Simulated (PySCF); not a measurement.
Isomers of C2H10N2OSi2.

All values: PBE0/pcSseg-1 (PySCF) at GFN2-xTB geometries, gas phase, one conformer each.

**Question.** Rank by the highest IAO charge on any atom, lowest value first.
A. `[CH2:1]=[CH:2][Si:3]([NH2:4])([NH2:5])[O:6][SiH3:7]` with C1–C2–Si3–N4 -24°, C2–Si3–N4–H 177° and -48°, C2–Si3–N5–H -71° and 151°, C2–Si3–O6–Si7 -38°
B. `[CH3:1][Si@@H:2]1[NH:3][CH2:4][Si@H:5]([OH:6])[NH:7]1` with C4–Si5–O6–H -59°, C1–Si2–N3–C4 -144°, Si2–N3–C4–Si5 20°, N3–C4–Si5–O6 117°, C4–Si5–N7–Si2 -13°
C. `[NH2:1][SiH2:2][C:3](=[O:4])[NH:5][CH2:6][SiH3:7]` with H–N1–Si2–C3 168° and 20°, N1–Si2–C3–O4 -20°, Si2–C3–N5–C6 179°, C3–N5–C6–Si7 1°
D. `[CH3:1][Si@:2]([NH2:3])([SiH3:4])[NH:5][CH:6]=[O:7]` with C1–Si2–N3–H 174° and -53°, C1–Si2–N5–C6 125°, Si2–N5–C6–O7 -1°
E. `[CH3:1][C:2](=[O:3])[NH:4][SiH2:5][SiH2:6][NH2:7]` with C1–C2–N4–Si5 180°, C2–N4–Si5–Si6 63°, N4–Si5–Si6–N7 -24°, Si5–Si6–N7–H -38° and -176°
F. `[CH3:1][C@H:2]1[SiH2:3][O:4][Si:5]1([NH2:6])[NH2:7]` with O4–Si5–N6–H -80° and 54°, O4–Si5–N7–H 177° and -47°

**Answer.** E (+0.617 e), C (+0.874 e), D (+0.989 e), B (+1.226 e), F (+1.391 e), A (+1.419 e).

**Question.** Rank by the lowest IAO charge on any atom, highest value first.
A. `[CH3:1][C@H:2]1[SiH2:3][O:4][Si:5]1([NH2:6])[NH2:7]` with O4–Si5–N6–H -80° and 54°, O4–Si5–N7–H 177° and -47°
B. `[CH2:1]=[CH:2][Si:3]([NH2:4])([NH2:5])[O:6][SiH3:7]` with C1–C2–Si3–N4 -24°, C2–Si3–N4–H 177° and -48°, C2–Si3–N5–H -71° and 151°, C2–Si3–O6–Si7 -38°
C. `[CH3:1][Si@@H:2]1[NH:3][CH2:4][Si@H:5]([OH:6])[NH:7]1` with C4–Si5–O6–H -59°, C1–Si2–N3–C4 -144°, Si2–N3–C4–Si5 20°, N3–C4–Si5–O6 117°, C4–Si5–N7–Si2 -13°
D. `[CH3:1][Si@:2]([NH2:3])([SiH3:4])[NH:5][CH:6]=[O:7]` with C1–Si2–N3–H 174° and -53°, C1–Si2–N5–C6 125°, Si2–N5–C6–O7 -1°

**Answer.** D (-0.837 e), B (-0.892 e), A (-0.919 e), C (-0.959 e).

**Question.** Rank by HOMO–LUMO gap, highest first.
A. `[CH3:1][Si@@H:2]1[NH:3][CH2:4][Si@H:5]([OH:6])[NH:7]1` with C4–Si5–O6–H -59°, C1–Si2–N3–C4 -144°, Si2–N3–C4–Si5 20°, N3–C4–Si5–O6 117°, C4–Si5–N7–Si2 -13°
B. `[CH3:1][C@H:2]1[SiH2:3][O:4][Si:5]1([NH2:6])[NH2:7]` with O4–Si5–N6–H -80° and 54°, O4–Si5–N7–H 177° and -47°
C. `[CH3:1][C:2](=[O:3])[NH:4][SiH2:5][SiH2:6][NH2:7]` with C1–C2–N4–Si5 180°, C2–N4–Si5–Si6 63°, N4–Si5–Si6–N7 -24°, Si5–Si6–N7–H -38° and -176°
D. `[CH3:1][Si@:2]([NH2:3])([SiH3:4])[NH:5][CH:6]=[O:7]` with C1–Si2–N3–H 174° and -53°, C1–Si2–N5–C6 125°, Si2–N5–C6–O7 -1°

**Answer.** A (7.70 eV), B (7.49 eV), D (7.14 eV), C (6.74 eV).

All values together:

```tsv
SMILES	μ (D)	HOMO (eV)	LUMO (eV)	lowest IAO charge (e)	highest IAO charge (e)	lowest Hirshfeld charge (e)	highest Hirshfeld charge (e)
N[SiH2]C(=O)NC[SiH3]	4.09	-7.16	-0.32	-0.844 (N)	+0.874 (Si)	-0.315 (N)	+0.369 (Si)
C[C@H]1[SiH2]O[Si]1(N)N	1.68	-7.08	0.41	-0.919 (O)	+1.391 (Si)	-0.348 (O)	+0.471 (Si)
C[Si@](N)([SiH3])NC=O	3.87	-6.98	0.17	-0.837 (N)	+0.989 (Si)	-0.320 (N)	+0.381 (Si)
CC(=O)N[SiH2][SiH2]N	2.71	-7.03	-0.29	-0.841 (N)	+0.617 (Si)	-0.325 (N)	+0.279 (Si)
C=C[Si](N)(N)O[SiH3]	1.12	-7.21	-0.10	-0.892 (O)	+1.419 (Si)	-0.328 (N)	+0.483 (Si)
C[Si@@H]1NC[Si@H](O)N1	1.64	-6.52	1.18	-0.959 (N)	+1.226 (Si)	-0.337 (N)	+0.439 (Si)
```

Conformers: `[NH2:1][SiH2:2][C:3](=[O:4])[NH:5][CH2:6][SiH3:7]` with H–N1–Si2–C3 168° and 20°, N1–Si2–C3–O4 -20°, Si2–C3–N5–C6 179°, C3–N5–C6–Si7 1°; `[CH3:1][C@H:2]1[SiH2:3][O:4][Si:5]1([NH2:6])[NH2:7]` with O4–Si5–N6–H -80° and 54°, O4–Si5–N7–H 177° and -47°; `[CH3:1][Si@:2]([NH2:3])([SiH3:4])[NH:5][CH:6]=[O:7]` with C1–Si2–N3–H 174° and -53°, C1–Si2–N5–C6 125°, Si2–N5–C6–O7 -1°; `[CH3:1][C:2](=[O:3])[NH:4][SiH2:5][SiH2:6][NH2:7]` with C1–C2–N4–Si5 180°, C2–N4–Si5–Si6 63°, N4–Si5–Si6–N7 -24°, Si5–Si6–N7–H -38° and -176°; `[CH2:1]=[CH:2][Si:3]([NH2:4])([NH2:5])[O:6][SiH3:7]` with C1–C2–Si3–N4 -24°, C2–Si3–N4–H 177° and -48°, C2–Si3–N5–H -71° and 151°, C2–Si3–O6–Si7 -38°; `[CH3:1][Si@@H:2]1[NH:3][CH2:4][Si@H:5]([OH:6])[NH:7]1` with C4–Si5–O6–H -59°, C1–Si2–N3–C4 -144°, Si2–N3–C4–Si5 20°, N3–C4–Si5–O6 117°, C4–Si5–N7–Si2 -13°.

Run times: 6 timed runs behind this (PBE0/pcSseg-1 NMR shielding; inputs of 17 atoms) needed 31 to 86 s of wall time each (median 65 s), on one thread of various Arm Neoverse and Intel Xeon processors. The hosts were shared with other jobs.
